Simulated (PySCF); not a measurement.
# Computed spin Hamiltonian

C6H10FS (doublet state).
Cartesian coordinates in Å at the GFN2-xTB level; atoms count from 1:
```xyz
18
C6H10FS angstrom
F      3.1180   -0.7970    0.3303
C      2.3981    0.2956    0.6541
C      1.4045    0.7649   -0.3202
C      0.1451   -0.1404   -0.3849
C     -0.6560   -0.1395    0.9154
C     -1.9436   -0.8910    0.6258
S     -2.4427   -0.4102   -1.0700
C     -0.8188    0.3366   -1.4611
H      2.3695    0.4804    1.7130
H      1.8530    0.7740   -1.3176
H      1.1000    1.7788   -0.0557
H      0.4631   -1.1633   -0.6100
H     -0.1079   -0.6151    1.7287
H     -0.8809    0.8905    1.2013
H     -1.7925   -1.9708    0.6336
H     -2.7519   -0.6344    1.3069
H     -0.5305    0.0262   -2.4631
H     -0.9354    1.4212   -1.4380
```

The hyperfine couplings belong to this conformer and change with its torsions.

Identity: `F[CH]C[C@H]1CCSC1` [radical].

Method used: UKS B3LYP, pcH-1 on C F H S, non-relativistic, mean-field spin-orbit, GIAO (PySCF 2.14.0). One conformer (not necessarily the lowest) at the GFN2-xTB geometry, without solvent, vibrations or thermal averaging. A GFN2-xTB geometry isn't a minimum of the functional, and hyperfine couplings can be far from their values at a DFT geometry. The SCF solution wasn't tested for stability.

```json
{"g1, g2, g3": "2.00191, 2.00374, 2.00501", "g_iso": "2.00356", "Form of g": "rhombic: the two nearest values differ by 41 % of g3 − g1", "⟨S²⟩": "0.7536 (exact 0.7500)", "HOMO–LUMO gap, α and β orbitals": "6.31, 4.45 eV", "Basis functions": "310"}
```

Isotropic coupling and dipolar principal values T1 to T3, in 10⁻⁴ cm⁻¹; ρ(0) is the spin density at the nucleus (1 × 10⁻⁴ cm⁻¹ = 2.998 MHz):

```csv
atom,isotope,a_iso,of which spin–orbit,T1,T2,T3,Mulliken spin population,ρ(0) (bohr⁻³)
F1,19F,52.2,0.2,-89.2,-76.4,165.6,0.07,0.0370
C2,13C,50.7,0.0,-28.4,-27.5,55.9,0.95,0.1351
C3,13C,-8.7,0.0,-0.7,-0.4,1.1,-0.07,-0.0233
C4,13C,22.5,0.0,-2.3,-2.2,4.5,0.05,0.0599
C5,13C,0.0,0.0,-0.3,0.0,0.4,0.00,-0.0001
C6,13C,0.3,0.0,-0.1,0.0,0.1,0.00,0.0007
S7,33S,-0.1,0.0,-0.3,-0.2,0.5,0.01,-0.0004
C8,13C,0.7,0.0,-0.3,-0.3,0.7,0.00,0.0018
H9,1H,-18.0,0.0,-12.8,-0.6,13.4,-0.04,-0.0121
H10,1H,16.4,0.0,-1.8,-1.6,3.4,0.02,0.0110
H11,1H,5.2,0.0,-2.0,-1.5,3.5,0.01,0.0035
H12,1H,-1.6,0.0,-1.7,-0.5,2.2,-0.01,-0.0011
H13,1H,0.4,0.0,-1.3,-0.7,2.0,0.00,0.0003
H14,1H,0.3,0.0,-0.7,-0.5,1.2,0.00,0.0002
H15,1H,0.0,0.0,-0.3,-0.2,0.5,0.00,0.0000
H16,1H,0.1,0.0,-0.2,-0.2,0.4,0.00,0.0000
H17,1H,-0.1,0.0,-0.5,-0.3,0.7,0.00,0.0000
H18,1H,0.0,0.0,-0.5,-0.3,0.8,0.00,0.0000
```

The Mulliken spin populations are largest on C2 (+0.95), F1 (+0.07) and C3 (-0.07). C2 is the only atom above +0.15. The positive populations add up to 1.11 and the negative ones to -0.11, together 2S = 1. The angles at C2 add up to 355.9°, so it is nearly planar; its axial dipolar tensor and the negative coupling of its proton fit spin in a p orbital normal to that plane.

Axes: g2 points within 14° of the F1–C2 bond.

Under fast tumbling the dipolar parts average out, and these isotropic splittings remain (the largest six): 1 × 19F (F1, I = 1/2, 2 lines) with 5.58 mT, 1 × 1H (H9, I = 1/2, 2 lines) with 1.93 mT, 1 × 1H (H10, I = 1/2, 2 lines) with 1.75 mT, 1 × 1H (H11, I = 1/2, 2 lines) with 0.56 mT, 1 × 1H (H12, I = 1/2, 2 lines) with 0.17 mT and 1 × 1H (H13, I = 1/2, 2 lines) with 0.04 mT.

The 13C coupling of C2 (151.9 MHz) shows only in satellite lines or after enrichment, since that isotope makes up about 1.07 % of natural carbon.

Examples of negative spin density at the nucleus (bohr⁻³): C3 (-0.0233), H9 (-0.0121) and H12 (-0.0011).

On one thread of an Arm Neoverse N1, on a shared host, this took 3.0 min wall (with the writing of density and orbital grids) and 0.97 GiB of memory at its peak.
